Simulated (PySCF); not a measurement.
Si(H)(OH)2(SeH) (H4O2SeSi), SMILES O[SiH](O)[SeH]. Atoms are numbered in the order given.

```xyz
8

Si    -1.0412     0.1970     0.2073
O     -1.7927    -0.6678    -1.0105
O     -1.2440    -0.3867     1.7624
Se     1.2074     0.1841    -0.3210
H     -1.6919     1.5332     0.2079
H     -1.3714    -1.5125    -1.2489
H     -0.7132    -1.1747     1.9774
H      1.5947     0.5723     1.0593
```

Geometry optimised at PBE-D3(BJ)/def2-SVP. The structure was generated by enumeration, and PubChem lists no compound with its InChIKey, so it may never have been made. Other conformers were not sampled.

Level of theory: PBE/def2-TZVP (PySCF).

ESP charges are fitted to the potential on shells at 1.4 to 2.0 van der Waals radii. Atomic charges (e):

```json
[
 {"atom": "Si1", "IAO": "1.14", "ESP fit": "0.36", "Mulliken": "0.47", "Löwdin": "[?]", "meta-Löwdin": "1.03"},
 {"atom": "O2", "IAO": "-0.76", "ESP fit": "-0.49", "Mulliken": "-0.46", "Löwdin": "-0.11", "meta-Löwdin": "-0.72"},
 {"atom": "O3", "IAO": "-0.76", "ESP fit": "-0.51", "Mulliken": "-0.46", "Löwdin": "-0.12", "meta-Löwdin": "-0.72"},
 {"atom": "Se4", "IAO": "-0.28", "ESP fit": "-0.25", "Mulliken": "-0.28", "Löwdin": "[?]", "meta-Löwdin": "-0.28"},
 {"atom": "H5", "IAO": "-0.13", "ESP fit": "0.01", "Mulliken": "-0.02", "Löwdin": "-0.03", "meta-Löwdin": "-0.10"},
 {"atom": "H6", "IAO": "0.36", "ESP fit": "0.39", "Mulliken": "0.31", "Löwdin": "[?]", "meta-Löwdin": "0.35"},
 {"atom": "H7", "IAO": "0.36", "ESP fit": "0.35", "Mulliken": "0.31", "Löwdin": "[?]", "meta-Löwdin": "0.35"},
 {"atom": "H8", "IAO": "0.07", "ESP fit": "0.13", "Mulliken": "0.13", "Löwdin": "0.06", "meta-Löwdin": "0.08"}
]
```

**Question.** What belongs in the gaps? (Estimate from the structure and the level; the computed values follow.)

**Answer.** 
- Si1, Löwdin: -0.22
- Se4, Löwdin: 0.06
- H6, Löwdin: 0.18
- H7, Löwdin: 0.18

Computed Mayer and Wiberg (Löwdin basis) orders of the bonds:
| bond | Mayer | Wiberg |
|---|---|---|
| Si1–O2 | 1.23 | 1.70 |
| Si1–O3 | 1.23 | 1.70 |
| Si1–Se4 | 1.10 | 1.54 |
| Si1–H5 | 0.93 | 0.91 |
| O2–H6 | 0.87 | 1.01 |
| O3–H7 | 0.87 | 1.01 |
| Se4–H8 | 0.95 | 1.01 |
